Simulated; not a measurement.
Np, configuration [Rn] 5f4 7s2 7p1 (not the ground configuration). Method: scalar-relativistic Kohn-Sham, Wu-Cohen GGA, spin-polarised, spherical densities, point nucleus; open shells are filled with parallel spins first (spin-orbit coupling, left out, can overturn this in heavy ions); computed with a radial shooting solver on a logarithmic mesh with Libxc functionals.

Unscreened Slater integrals over Kohn-Sham orbitals (eV). They are taken over the spin-up orbitals. Empty in this configuration: 6d.

| integral | value |
|---|---|
| F0(7p,7p) | 4.6098 |
| F2(7p,7p) | 2.5193 |
| F0(7p,7s) | 5.2509 |
| G1(7p,7s) | 2.8658 |
| F0(7p,5f) | 5.9342 |
| F2(7p,5f) | 0.95505 |
| G2(7p,5f) | 0.23965 |
| G4(7p,5f) | 0.21293 |
| F0(7p,6p) | 5.8416 |
| F2(7p,6p) | 1.2455 |
| G0(7p,6p) | 0.19990 |
| G2(7p,6p) | 0.27436 |
| F0(7p,6d) | 5.5166 |
| F2(7p,6d) | 2.0965 |
| G1(7p,6d) | 1.4451 |
| G3(7p,6d) | 1.0304 |
| F0(7s,7s) | 6.4574 |
| F0(7s,5f) | 8.1295 |
| G3(7s,5f) | 0.54291 |
| F0(7s,6p) | 7.9304 |
| G1(7s,6p) | 0.75764 |
| F0(7s,6d) | 7.1294 |
| G2(7s,6d) | 2.7586 |
| F0(5f,5f) | 18.129 |
| F2(5f,5f) | 8.8945 |
| F4(5f,5f) | 5.7554 |
| F6(5f,5f) | 4.2049 |
| F0(5f,6p) | 15.291 |
| F2(5f,6p) | 7.0279 |
| G2(5f,6p) | 4.9970 |
| G4(5f,6p) | 3.6326 |
| F0(5f,6d) | 10.491 |
| F2(5f,6d) | 3.4656 |
| F4(5f,6d) | 1.8639 |
| G1(5f,6d) | 2.2000 |
| G3(5f,6d) | 1.5898 |
| G5(5f,6d) | 1.1818 |
| F0(6p,6p) | 13.906 |
| F2(6p,6p) | 7.6003 |
| F0(6p,6d) | 10.105 |
| F2(6p,6d) | 4.5263 |
| G1(6p,6d) | 4.7315 |
| G3(6p,6d) | 2.9549 |
| F0(6d,6d) | 8.3888 |
| F2(6d,6d) | 4.3160 |
| F4(6d,6d) | 2.8291 |

Derived for the open shells (J is the average intra-shell exchange parameter used in DFT+U). 5f: F4/F2 = 0.647, F6/F2 = 0.473, J = (286 F2 + 195 F4 + 250 F6)/6435 = 0.7331 eV. 7p: J = F2/5 = 0.5039 eV.

Timing: the run behind this needed 0.44 s on one thread (processor not recorded).
